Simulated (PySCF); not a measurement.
## Dipole response of Po (polonium, neutral)

[Xe] 4f14 5d10 6s2 6p4, high-spin 3P determinant. Calculation: PySCF 2.14, in aug-cc-pV5Z-PP with ECP60MDF (8s8p6d4f3g2h, 139 functions); a scalar-relativistic core potential. Coupled (time-dependent) response in atomic units; α is the mean over directions.

```
method  mean α (bohr³)         α xx, yy, zz  C₆ (like pair)  S(−4)
  BP86           49.11  45.15, 57.02, 45.15           605.8  636.5
```

S(−4) is the Cauchy moment in α(ω) = α(0) + S(−4) ω² + …

Reference α: 44 ± 4 bohr³ (recommended; Schwerdtfeger and Nagle, table of static dipole polarizabilities (2023 update)). Published C₆: 424.0 (Gould and Bucko (2016)).

Spin-orbit coupling is absent.

α(iu) at BP86:

```
u (hartree)  α(iu) (bohr³)
          0          49.11
     0.0500          47.59
      0.100          43.74
      0.200          34.08
      0.300          25.95
      0.500          15.94
      0.750          9.904
       1.00          6.888
       1.50          4.071
       2.00          2.778
       3.00          1.576
       5.00         0.7125
```

The components differ because the open shell of this determinant is not spherical; for a pure term their mean is the scalar polarisability.

Energies and moments cover only the electrons outside the core potential. Spin-orbit coupling is strong in this species (close to jj coupling), so the high-spin LS determinant is a model state, not a physical level.

Run time: the PySCF run behind this took 21 s of wall time on 2 threads of Intel Xeon Platinum 8488C. The host was shared, so the time is rough. Work shared with other runs, such as the integrals, isn't counted.
